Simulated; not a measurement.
Co+, configuration [Ne] 3s2 3p5 3d8 4s1 (not the ground configuration). All-electron calculation, non-relativistic Kohn-Sham, PBE, spin-polarised, spherical densities, point nucleus; open shells are filled with parallel spins first. Program: a radial shooting solver on a logarithmic mesh with Libxc functionals.

Normalised radial functions P(r) = r R(r), r in bohr:

```
   r/bohr * 3p up, o 3d up, + 4s up (the largest magnitude, 1.16, reaches the edge; | marks zero, & curves that meet)
 0.004779                             &+
 0.006223                             &+
 0.008168                             &+
  0.01064                             & +
  0.01396                             o*+
  0.01818                             o*+
  0.02386                             o &
  0.03132                             o  &
  0.04078                             o +  *
  0.05353                             o +    *
   0.0697                             +o        *
  0.09149                            +| o         *
   0.1201                          +  |  o          *
   0.1564                         +   |    o        *
   0.2053                         +   |       o *
   0.2673                           + |  *        o
   0.3508                    *        | +             o
   0.4605         *                   |     +             o
   0.5996  *                          |      +               o
    0.787  *                          |    +                o
    1.025        *                  + |                  o
    1.345                 *  +        |              o
    1.752               +       *     |         o
    2.299             +             * |     o
    3.018                +            *  o
    3.929                     +       *o
    5.158                         +   &
    6.716                            +&
    8.815                             &
```

3p up: eigenvalue -76.486 eV, 1 radial node at r = 0.286 bohr, <r> = 0.816 bohr, 90 % of the charge inside 1.26 bohr. 3d up: eigenvalue -19.395 eV, 0 radial nodes, <r> = 1.01 bohr, 90 % of the charge inside 1.75 bohr. 4s up: eigenvalue -13.320 eV, 3 radial nodes at r = 0.0743, 0.309, 0.963 bohr, <r> = 2.60 bohr, 90 % of the charge inside 3.89 bohr.

Run time: the run behind this needed 0.15 s (wall time) on one thread (processor not recorded).
